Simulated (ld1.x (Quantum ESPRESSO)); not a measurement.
# Pseudopotential generation for boron (B): ultrasoft, LDA (PZ), scalar-relativistic.

| Property | Result |
| --- | --- |
| Element | B (Z = 5) |
| Generator | ld1.x (Quantum ESPRESSO) 7.5 |
| Type | ultrasoft |
| Functional | LDA (PZ) |
| Relativity | scalar-relativistic |
| Frozen core | [He] |
| Valence charge | 3 |
| Reference configuration | 2s1.5 2p1.5 |
| Partial waves | 2s (bound): rcut 1.40, rcutus 1.50 bohr; 2s channel at 4.3 Ry: rcut 1.40, rcutus 1.50 bohr; 2p (bound): rcut 3.25, rcutus 4.45 bohr; 2p channel at 0.65 Ry: rcut 3.25, rcutus 4.45 bohr; 3d channel at 0.15 Ry: rcut 4.25, rcutus 4.80 bohr; 3d channel at 2.4 Ry: rcut 4.25, rcutus 4.80 bohr |
| Local potential | all-electron potential smoothed inside 1.40 bohr (lloc = -1) |
| Core correction | none |
| Augmentation charge | built from norm-conserving waves at rcut, not smoothed further |

All-electron outer shells of the reference configuration (LDA (PZ), scalar-relativistic, ld1.x):

```json
{"shell": "1s", "level (eV)": "-179.19", "outermost node (bohr)": "–", "outermost maximum (bohr)": "0.21"}
{"shell": "2s", "level (eV)": "-9.63", "outermost node (bohr)": "0.46", "outermost maximum (bohr)": "1.52"}
{"shell": "2p", "level (eV)": "-3.95", "outermost node (bohr)": "–", "outermost maximum (bohr)": "1.55"}
```

(1) Is the overlap operator S = 1 + Σ q|β⟩⟨β| positive definite (Bessel basis up to 400 Ry)?

A Bessel basis up to 400 Ry misses an occupied level by 0.34 Ry, so cutoffs and ghosts were not judged. The potential misses its own reference levels by up to 0.7 eV.

Results:

(1) Yes: its lowest eigenvalue is 0.47 (s channel).

Its largest configuration-test error is +15 meV (2s2 2p1). Test run stopped at test 2 of 9 (negative rho).

Run time: the calculation behind this took 1.9 s on one thread (processor not recorded).
